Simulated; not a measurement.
Results of a calculation; reference values are marked as such.
Ge2+, configuration [Ar] 3d9.5 4s2 4f0.5 (fractional occupations, a model configuration). Code: a radial shooting solver on a logarithmic mesh with Libxc functionals. Model: scalar-relativistic Kohn-Sham, B86b exchange with PBE correlation, spin-polarised, spherical densities, finite nucleus; open shells are filled with parallel spins first; Fermi nuclear charge, rms radius 4.0742 fm.

Unscreened Slater integrals over Kohn-Sham orbitals (hartree). They are taken over the spin-up orbitals. Empty in this configuration: 4p.

F0(4f,4f): 0.14260
F2(4f,4f): 0.079152
F4(4f,4f): 0.052812
F6(4f,4f): 0.039078
F0(4f,4s): 0.17819
G3(4f,4s): 0.0079680
F0(4f,3d): 0.17903
F2(4f,3d): 0.0059352
F4(4f,3d): 0.00090676
G1(4f,3d): 0.00061431
G3(4f,3d): 0.00034337
G5(4f,3d): 0.00023305
F0(4f,3p): 0.17905
F2(4f,3p): 0.0045757
G2(4f,3p): 0.00015792
G4(4f,3p): 0.00010064
F0(4f,4p): 0.17734
F2(4f,4p): 0.040550
G2(4f,4p): 0.017320
G4(4f,4p): 0.011294
F0(4s,4s): 0.48437
F0(4s,3d): 0.61285
G2(4s,3d): 0.061029
F0(4s,3p): 0.61953
G1(4s,3p): 0.041360
F0(4s,4p): 0.44307
G1(4s,4p): 0.29517
F0(3d,3d): 1.2968
F2(3d,3d): 0.60871
F4(3d,3d): 0.38044
F0(3d,3p): 1.3439
F2(3d,3p): 0.63974
G1(3d,3p): 0.78290
G3(3d,3p): 0.47993
F0(3d,4p): 0.53131
F2(3d,4p): 0.11432
G1(3d,4p): 0.042586
G3(3d,4p): 0.037735
F0(3p,3p): 1.4056
F2(3p,3p): 0.70320
F0(3p,4p): 0.53592
F2(3p,4p): 0.10250
G0(3p,4p): 0.025765
G2(3p,4p): 0.029667
F0(4p,4p): 0.41187
F2(4p,4p): 0.21828

Derived for the open shells (J is the average intra-shell exchange parameter used in DFT+U). 3d: Racah B = F2/49 - 5 F4/441 = 0.008109 hartree, C = 35 F4/441 = 0.03019 hartree, C/B = 3.72, F4/F2 = 0.625, J = (F2 + F4)/14 = 0.07065 hartree. 4f: F4/F2 = 0.667, F6/F2 = 0.494, J = (286 F2 + 195 F4 + 250 F6)/6435 = 0.006636 hartree.

Timing: the run behind this needed 0.31 s (wall time) on one thread (processor not recorded).
